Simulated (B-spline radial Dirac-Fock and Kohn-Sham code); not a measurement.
**Binding energies of Fr⁶²⁺**

System: francium as Fr⁶²⁺, configuration [Ar] 3d7; nuclear rms radius 5.6951 fm (A = 223).

Input file task.json (cfg lists n, l and occupation; rrms is the nuclear radius in fm):

```json
{"items": [{
  "Z": 87,
  "q": 62,
  "cfg": [[1, 0, 2], [2, 0, 2], [2, 1, 6], [3, 0, 2], [3, 1, 6], [3, 2, 7]],
  "A": 223,
  "rrms": 5.6951,
  "do": ["binding"]
}]}
```

Launch: `python xray_run.py task.json out`

The computed values come from a radial finite-basis atomic code: Dirac-Fock ΔSCF + Breit + QED. No correlation. Energies are counted from the vacuum level.

All terms are in eV, carry their sign (relaxation lowers the binding energy) and add up to the binding energy; ⟨r⟩ is the mean radius of the orbital in the initial state.

```tsv
subshell	−ε (Koopmans)	relaxation	Breit	QED	binding energy	⟨r⟩ (bohr)
K	106066.3	-50.70	-394.64	-210.47	105410.5	0.015
L1	22901.4	-16.43	-48.66	-34.04	22802.3	0.061
L2	22194.4	-20.60	-79.16	-2.02	22092.6	0.050
L3	19255.4	-16.72	-44.09	-4.36	19190.2	0.059
M1	8473.6	-2.42	-11.15	-8.66	8451.3	0.155
M2	8169.3	-3.03	-18.04	-0.88	8147.4	0.145
M3	7442.4	-2.30	-9.84	-1.36	7428.9	0.160
M4,5	6918.8	-3.22	-6.66	0.20	6909.1	0.142
```

For the deepest level, K (1s), the Breit terms make up -0.374 % of the binding energy, QED -0.200 % and orbital relaxation -0.048 %.

Spin-orbit splittings: 2p 2902.4 eV, 3p 718.5 eV.

Going to the tabulated ground configuration of the next ion removes an electron from M4,5 (3d), computed at 6909.1 eV. NIST lists 6849 ± 15 eV as the ionisation energy of this species (theoretical), -60.10 eV from the computed value. Where a p, d or f shell is open in either ion the computed value averages over both j values and all terms, while the table refers to the lowest levels; that difference holds spin-orbit splitting (largest in heavy or highly charged ions), term energies where several electrons share open shells, and correlation, and it can reach 10 % or more.
